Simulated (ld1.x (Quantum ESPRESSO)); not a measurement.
## Cutoff test, Ni (Z = 28), TM

| Quantity | Value |
| --- | --- |
| Element | Ni (Z = 28) |
| Generator | ld1.x (Quantum ESPRESSO) 7.5 |
| Type | norm-conserving Troullier–Martins (Kleinman–Bylander form) |
| Functional | LDA (PZ) |
| Relativity | scalar-relativistic |
| Frozen core | [Ne] |
| Valence charge | 18 |
| Reference configuration | 3s2 3p6 3d8 4s1 4p0 (charge +1) |
| Partial waves | 3p (bound): rc 1.20 bohr; 3d (bound): rc 1.40 bohr; 3s (bound): rc 0.85 bohr |
| Local potential | the s channel |
| Core correction | a·sin(br)/r model core inside 0.75 bohr |

Occupied shells without a wave of their own: 4s. They enter only through the test configuration that unscreens the potential, and ld1.x also counts them in the model core charge.

The pseudo-atom Hamiltonian at the reference potential is diagonalised in spherical Bessel functions j_l(qr) that vanish at 20 bohr, with q² up to the cutoff. All-electron valence levels (Ry): 3p -5.9135, 4p -0.5732, 3d -1.3422, 3s -8.7969, 4s -0.9931.

Problem. How do the lowest levels (Ry) of each channel move with the cutoff, and are there ghosts?

Solution.

```tsv
cutoff (Ry)	p #1	p #2	d #1	s #1	s #2	f #1	Σ f·Δε (mRy)
8	-2.1446	-0.3345	-0.2242	-7.2774	-0.8166	-0.0498	34784.7
15	-3.6331	-0.4343	-0.2438	-8.0531	-0.9314	-0.0498	24031.3
25	-4.8833	-0.5068	-0.2787	-8.1207	-0.9545	-0.0498	16092.2
35	-5.5164	-0.5454	-0.3501	-8.2266	-0.9579	-0.0498	11507.3
50	-5.8253	-0.5671	-0.6502	-8.5180	-0.9780	-0.0498	6650.6
70	-5.9060	-0.5745	-1.0967	-8.7164	-0.9962	-0.0498	2178.8
100	-5.9128	-0.5755	-1.3213	-8.7697	-1.0032	-0.0498	227.8
140	-5.9132	-0.5755	-1.3418	-8.7760	-1.0035	-0.0498	48.1
180	-5.9135	-0.5756	-1.3419	-8.7905	-1.0044	-0.0498	16.2
260	-5.9135	-0.5756	-1.3421	-8.7960	-1.0050	-0.0498	2.0
400	-5.9135	-0.5756	-1.3422	-8.7970	-1.0051	-0.0498	0.0
```

Result: no extra level below or beside the all-electron valence levels (p, d, s, f tested); 10 mRy is reached at 200 Ry and 1 mRy at over 300 Ry.

ld1.x takes every shell without a wave as core, so the model core holds the 4s electrons as well and exchange and correlation see them twice. This cancels in the reference configuration, but the file is broken for other ones, and its errors say nothing about a proper core correction. Its largest configuration-test error is -717 meV.

Run time: the calculation behind this took 1.9 s of wall time on one thread (processor not recorded).
